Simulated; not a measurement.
Two members of one family (GaH3 adduct), computed with an electronic-structure code in the gas phase. Binding counts from free atoms in the multiplicity of their measured ground term, without zero-point energy. A dash marks a value that wasn't run or was left out as unsound. The structures are stationary points that may keep the symmetry of their start. Remarks come from the PBE and PBE0 runs and from stability tests at other levels; not every state was tested. HOMO above LUMO (over both spins in singlets and doublets, within one spin in higher multiplets; at PBE or PBE0), or a gap under 0.15 eV within one spin, warns that the state may not be the lowest or that an electron is smeared out.

First: Ga(NCMe)H3 (singlet, charge 0, r2SCAN-D4/def2-SVP geometry).

```tsv
atom	x (Å)	y (Å)	z (Å)
Ga1	-1.009	2.153	0.703
N2	-0.149	0.309	0.096
C3	0.324	-0.696	-0.229
C4	0.915	-1.952	-0.637
H5	0.712	-2.133	-1.703
H6	0.490	-2.777	-0.046
H7	2.004	-1.922	-0.480
H8	-0.513	2.137	2.196
H9	-2.513	1.795	0.417
H10	-0.260	3.085	-0.318
```

```
              level  HOMO (eV)  LUMO (eV)  gap (eV)  vertical triplet (eV)  binding per atom (eV)
   PBE-D4/def2-TZVP      -6.08      -1.63      4.45                   5.69                   3.66
  BLYP-D4/def2-TZVP      -5.98      -1.52      4.46                      –                   3.60
r2SCAN-D4/def2-TZVP      -6.37      -1.40      4.97                   5.76                   3.59
   PBE0-D4/def2-SVP      -7.23      -0.50      6.72                      –                   3.62
  ωB97X-V/def2-TZVP      -9.68       1.72     11.40                      –                   3.60
```

Remarks: gap within one spin near zero at PBE or PBE0 (triplet).

Second: Ga(CNMe)H3 (singlet, charge 0, r2SCAN-D4/def2-SVP geometry).

```xyz
10

Ga    1.929    0.325    1.455
C     0.274    0.041    0.204
N    -0.650   -0.110   -0.492
C    -1.767   -0.298   -1.333
H    -2.071   -1.354   -1.314
H    -1.506   -0.013   -2.363
H    -2.602    0.327   -0.985
H     2.135    1.873    1.256
H     2.956   -0.639    0.754
H     1.303   -0.152    2.819
```

Estimate the same table for the second.


```tsv
level	HOMO (eV)	LUMO (eV)	gap (eV)	vertical triplet (eV)	binding per atom (eV)
PBE-D4/def2-TZVP	-6.19	-1.82	4.37	5.35	3.58
BLYP-D4/def2-TZVP	-6.09	-1.70	4.38	–	3.51
r2SCAN-D4/def2-TZVP	-6.49	-1.63	4.87	5.48	3.51
PBE0-D4/def2-SVP	-7.32	-0.75	6.57	–	3.54
ωB97X-V/def2-TZVP	-9.77	1.42	11.19	–	3.52
```

Remarks: gap within one spin near zero at PBE or PBE0 (triplet).

Wall times with 10 atoms in the input: PBE0-D4/def2-SVP single point (2 runs), 0.9 to 1 s each; BLYP-D4/def2-TZVP single point (2 runs), 1 to 1.3 s each; PBE0-D4/def2-TZVP single point (2 runs), 1.4 to 2.6 s each; PBE-D4/def2-TZVP single point (4 runs), 1.1 to 6 s each; wB97X-V/def2-TZVP single point (2 runs), 3.5 to 4.9 s each; r2SCAN-D4/def2-TZVP single point (6 runs), 2.1 to 15 s each; r2SCAN-D4/def2-SVP relaxation (2 runs), 6 to 10 s each. They ran on 4 threads of AMD EPYC 7B13 or Arm Neoverse V2. Launch command: `dft run in.yaml --threads 4 --pin off --events-out ev --progress --plain --max-ram 3916MiB`. The times give a sense of scale, and aren't a controlled comparison. The hosts were shared, and the program was a development build.
